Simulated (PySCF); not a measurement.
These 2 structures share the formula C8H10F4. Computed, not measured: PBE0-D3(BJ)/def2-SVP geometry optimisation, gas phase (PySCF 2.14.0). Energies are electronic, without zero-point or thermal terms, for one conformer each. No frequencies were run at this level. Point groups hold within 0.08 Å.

Question: Order them by energy at this level, lowest first, and give relative energies in kcal/mol.
A. `F[C@@H]1C[C@@H]2C[C@H]1C[C@@H]2C(F)(F)F`
B. `[F:1][C@@H:2]1[CH2:3][CH2:4][C@H:5]2[CH2:6][C@H:7]2[C@@H:8]1[C:9]([F:10])([F:11])[F:12]` with F1–C2–C3–C4 -55°, C2–C3–C4–C5 -51°, C3–C4–C5–C6 -51°, C4–C5–C6–C7 109°

Answer: A (0.0), B (16.8).

As drawn, the higher has a three-membered ring, which the lower lacks.

| SMILES | E (Eh) | E rel (kcal/mol) | dipole (D) | point group | A, B, C (MHz) |
| --- | --- | --- | --- | --- | --- |
| F[C@@H]1C[C@@H]2C[C@H]1C[C@@H]2C(F)(F)F | -709.02130 | 0.0 | 1.64 | C1 | 1909, 631.0, 611.1 |
| F[C@@H]1CC[C@H]2C[C@H]2[C@@H]1C(F)(F)F | -708.99456 | 16.8 | 3.18 | C1 | 1521, 784.2, 633.4 |

As an exercise, what shares would exp(−E/RT) give at 2000 K from these electronic energies alone (no entropy, no degeneracies)?

RT = 3.974 kcal/mol: F[C@@H]1C[C@@H]2C[C@H]1C[C@@H]2C(F)(F)F 98.6 %, F[C@@H]1CC[C@H]2C[C@H]2[C@@H]1C(F)(F)F 1.4 %.

Cost: of two timed runs behind this (PBE0-D3(BJ)/def2-SVP geometry optimisation; inputs of 22 atoms), the shorter took 1.8 min of wall time and the longer 6.5 min, on 1 to 2 threads of Intel Xeon Platinum 8259CL or Intel Xeon Platinum 8488C. The hosts were shared with other jobs.
